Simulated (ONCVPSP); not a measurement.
Which change was made? (Th, ONCV)

ONCVPSP 4.0.1 input, shortened (lines: element, Z, core and valence counts, functional; n l f; lmax; l rc ep ncon nbas qcut; lloc lpopt rc5 dvloc0; l nproj debl; icmod fcfact rcfact), PBE, fully relativistic:

```
  Th 90.00   12    5        4      upf
    1    0    2.00
    2    0    2.00
    2    1    6.00
    3    0    2.00
    3    1    6.00
    3    2   10.00
    4    0    2.00
    4    1    6.00
    4    2   10.00
    4    3   14.00
    5    0    2.00
    5    1    6.00
    5    2   10.00
    6    0    2.00
    6    1    6.00
    6    2    2.00
    7    0    2.00
    3
    0    2.65    0.00    4    9    5.30
    1    3.05    0.00    4    7    5.00
    2    1.80    0.00    4    9    7.70
    3    2.75    0.08    4    7    3.60
    4    5    1.55    4.00
    0    2    1.70
    1    1    2.20
    2    2    2.20
    3    2    3.00
    0    0.00    0.00
```

Open shells are filled in proportion to 2j + 1.

In the f channel the program set the typed energies aside and used -0.125, 2.875 Ha (j = l + 1/2; the other j can differ).

Cutoffs, loose and tight: the cutoffs (Ha) at which the residual kinetic energy of the hardest occupied pseudo-wave falls to 1 and 0.1 mHa per electron. They do not see the model core or the augmentation charge, which bear on the density cutoff. Test errors are all-electron minus pseudo excitation energies from the reference, over the configurations 5d10 6s2 6p6 6d2 7s1; 5d10 6s2 6p6 6d2 7s0; 5d10 6s2 6p6 6d1 7s0; 5d10 6s2 6p6 6d2 7s0 7p1; variants that change the core or the reference have their own tests.

The base gives: outcome: generated, projector energies reset by the program; cutoff, loose: 27 Ha; cutoff, tight: 32 Ha; bound ghosts: none; GHOST(+) flags above zero: s; largest test error (meV): +340.

Question: After one change the result is: outcome: generated, projector energies reset by the program; cutoff, loose: 27 Ha; cutoff, tight: 32 Ha; bound ghosts: none; GHOST(+) flags above zero: s; largest test error (meV): +215. Which change was it?
A. p: rc 2.66
B. p: rc 3.88
C. p: rc 2.08

Answer: A. The others give: p: rc 3.88 → outcome: generated, projector energies reset by the program; cutoff, loose: 27 Ha; cutoff, tight: 32 Ha; bound ghosts: none; GHOST(+) flags above zero: s; largest test error (meV): +460 | p: rc 2.08 → outcome: generated, projector energies reset by the program; cutoff, loose: 27 Ha; cutoff, tight: 32 Ha; bound ghosts: none; GHOST(+) flags above zero: s; largest test error (meV): +90.

Timing: 4 timed runs behind this needed 10 to 11 s of wall time each, on one thread (processor not recorded).
